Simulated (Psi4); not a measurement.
C$_{4}$H$_{12}$Cl$_{2}$In$_{2}$, singlet, at a GFN2-xTB geometry (such geometries of metal compounds can be far from the true shape) (all electrons, no relativity). Base run: SVWN/STO-3G (Psi4 1.11).

The Psi4 input:
```
memory 2 GB

molecule mol {
0 1
In    1.890962   -0.004881    0.010054
In   -1.889913    0.004712   -0.009136
Cl    0.004101    1.691396   -0.004087
C     2.476775   -0.008245    2.152260
H     2.945778   -0.957346    2.402569
H     1.573168    0.123747    2.744838
H     3.169306    0.806158    2.352076
C     2.504888   -0.004358   -2.124240
H     3.151695   -0.855016   -2.326504
H     3.031311    0.919056   -2.355580
H     1.603127   -0.075733   -2.729942
Cl   -0.003799   -1.691978   -0.002805
C    -2.497765    0.012194    2.126949
H    -3.208675   -0.788534    2.317135
H    -2.950329    0.969968    2.374702
H    -1.603493   -0.139346    2.728977
C    -2.489530    0.002205   -2.147251
H    -3.014954   -0.921288   -2.380643
H    -1.584527    0.072960   -2.748125
H    -3.135159    0.852796   -2.353631
}

set {
  basis sto-3g
  reference rks
  scf_type pk
}

energy('svwn')
print_variables()
```

The base run was repeated with changes; each row names its change, and settings that it needs were set with it.

| change | ΔE vs base (eV) | point group used | SCF cycles |
|---|---|---|---|
| base | 0.00 | c1 | 8 |
| molecule keys = symmetry c1 | 0.00 | c1 | 8 |
| molecule keys = symmetry c1, no_reorient, no_com | 0.00 | c1 | 8 |
| jitter_ang = 0.002 | 0.02 | c1 | 8 |
| molecule keys = no_reorient | 0.00 | c1 | 8 |
